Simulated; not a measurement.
The cluster Ge3C4, relaxed as a triplet with UKS PBE0-D4/def2-SVP, starting from the PBE0-D4/def2-SVP geometry of the neutral singlet. Force threshold 0.02 eV/Å.

The relaxation made no stability test and no search for a lower SCF solution. At PBE0-D4/def2-SVP a singlet of charge 0 lies 1.92 eV below the triplet, each at its own geometry. The structure comes from a short search, and lower isomers may exist.

Start:

Cartesian coordinates in Å:
```
Ge -1.484 0.622 -1.459
Ge 1.698 -0.558 1.234
Ge -0.994 -0.295 1.044
C -0.178 1.476 -0.159
C 0.749 1.132 0.627
C 0.568 -1.361 -0.251
C -0.359 -1.016 -1.036
```

| step | energy (eV) | largest force component (eV/Å) | SCF passes |
| --- | --- | --- | --- |
| 1 | -173644.9717 | 5.027 | 105 |
| 2 | -173645.2823 | 1.235 | 36 |
| 3 | -173645.3238 | 0.365 | 34 |
| 4 | -173645.3559 | 0.339 | 32 |
| 5 | -173645.3982 | 0.528 | 32 |
| 6 (rejected) | -173645.2336 | 1.290 | 34 |
| 7 (rejected) | -173645.3934 | 1.033 | 32 |
| 8 | -173645.4210 | 0.695 | 34 |
| 9 | -173645.4323 | 0.361 | 33 |
| 10 | -173645.4445 | 0.155 | 29 |
| 11 | -173645.4461 | 0.110 | 30 |
| 12 | -173645.4468 | 0.042 | 29 |
| 13 | -173645.4471 | 0.025 | 26 |
| 14 | -173645.4472 | 0.001 | 25 |

Force components are those of the run's own axes.

End:

```xyz
7

Ge   -1.513    0.653   -1.543
Ge    1.789   -0.571    1.253
Ge   -1.029   -0.307    1.081
C    -0.222    1.351   -0.221
C     0.759    0.987    0.610
C     0.599   -1.238   -0.175
C    -0.383   -0.874   -1.006
```

By distances, no bond broke or formed. The bond that changes most is Ge1–Ge3, from 2.71 to 2.84 Å (atoms count from 1).

No frequencies were taken in this run, so the end may be a saddle point.

It took 94 s on 4 threads of Arm Neoverse V2 on a shared host, peak host memory 0.94 GiB.
